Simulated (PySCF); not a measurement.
Choosing a molecule for a target property.

Species are written as SMILES; each is one conformer at its optimised geometry, gas phase, non-relativistic unless stated. Electronic properties by PySCF.

Dipoles, sizes and rotational constants follow the conformer. The torsions of the flexible species, by atom-mapped SMILES:
- `[CH3:1][S:2][c:3]1[cH:4][n:5][n:6][n:7]1[CH3:8]`: C1–S2–C3–C4 0°
- `[H]/[P:3]=[C:2](\[CH3:1])[N:4]([CH3:5])[CH3:6]`: C1–C2–N4–C5 175°
- `[CH3:1][CH2:2][CH2:3][C:4]#[N:5]`: C1–C2–C3–C4 -64°
- `[CH2:1]=[N:2]/[N:3]=[CH:4]\[CH3:5]`: C1–N2–N3–C4 -101°

(1) Wanted: HOMO–LUMO gap between 8 eV and 11 eV (CAM-B3LYP/def2-SVPD) and lowest singlet excitation above 5.6 eV (TDDFT CAM-B3LYP/def2-SVPD), at GFN2-xTB geometries. Which candidate meets both?
A. `CSc1cnnn1C`
B. `c1([SiH3])cccpc1`
C. `[H]/P=C(\C)N(C)C`
D. `O=[P@H]1C=C1F`
E. `CCCC#N`

(2) Wanted: smallest rotational constant between 0.97 GHz and 2 GHz (GFN2-xTB) and dipole moment below 4.3 D (CAM-B3LYP/def2-SVPD), at GFN2-xTB geometries. Which candidate meets both?
A. `[H]/P=C(\C)N(C)C`
B. `CCCC#N`
C. `CSc1cnnn1C`
D. `[SiH3]c1cccpc1`
E. `C=N/N=C\C`

(3) Wanted: HOMO energy between -10 eV and -7 eV (CAM-B3LYP/def2-SVPD) and electronic spatial extent ⟨r²⟩ about the centre of nuclear charge below 600 bohr² (CAM-B3LYP/def2-SVPD), at GFN2-xTB geometries. Which candidate meets both?
A. `C=N/N=C\C`
B. `[SiH3]c1cccpc1`
C. `[H]/P=C(\C)N(C)C`
D. `CCCC#N`
E. `CSc1cnnn1C`

(4) Wanted: lowest triplet excitation (Tamm–Dancoff) below 4 eV (TDA CAM-B3LYP/def2-SVPD) and static isotropic polarisability above 70 au (CAM-B3LYP/def2-SVPD), at GFN2-xTB geometries. Which candidate meets both?
A. `[SiH3]c1cccpc1`
B. `O=[P@H]1C=C1F`
C. `c1nnn(c1SC)C`
D. `CCCC#N`
E. `C=N/N=C\C`

## Answers

(1) D. Computed values:
| species | HOMO–LUMO gap | lowest singlet excitation |
| --- | --- | --- |
| [H]/P=C(\C)N(C)C | 7.34 eV | 4.72 eV |
| c1([SiH3])cccpc1 | 7.79 eV | 4.82 eV |
| CSc1cnnn1C | 8.56 eV | 5.30 eV |
| O=[P@H]1C=C1F | 9.86 eV | 5.95 eV |
| CCCC#N | 11.78 eV | 7.85 eV |

(2) A. Computed values:
```csv
species,smallest rotational constant,dipole moment
[SiH3]c1cccpc1,0.935 GHz,1.36 D
CSc1cnnn1C,1.008 GHz,4.51 D
[H]/P=C(\C)N(C)C,1.553 GHz,3.65 D
CCCC#N,2.774 GHz,4.09 D
C=N/N=C\C,2.894 GHz,2.05 D
```

(3) A. Computed values:
```csv
species,HOMO energy,electronic spatial extent ⟨r²⟩ about the centre of nuclear charge
CCCC#N,-10.77 eV,475 bohr²
[SiH3]c1cccpc1,-8.32 eV,1206 bohr²
C=N/N=C\C,-8.20 eV,458 bohr²
CSc1cnnn1C,-7.77 eV,1136 bohr²
[H]/P=C(\C)N(C)C,-6.63 eV,808 bohr²
```

(4) A. Computed values:
```csv
species,lowest triplet excitation (Tamm–Dancoff),static isotropic polarisability
[SiH3]c1cccpc1,3.21 eV,108.0 au
C=N/N=C\C,3.88 eV,57.6 au
c1nnn(c1SC)C,4.35 eV,87.3 au
O=[P@H]1C=C1F,4.87 eV,46.9 au
CCCC#N,6.53 eV,51.4 au
```

Timing: 6 timed runs behind this (TDDFT CAM-B3LYP/def2-SVPD; inputs of 7 to 16 atoms) took 7.8 s to 2 min of wall time each (median 37 s), on one thread of Arm Neoverse V1 or Arm Neoverse V2 (where recorded). Some hosts were shared with other jobs.
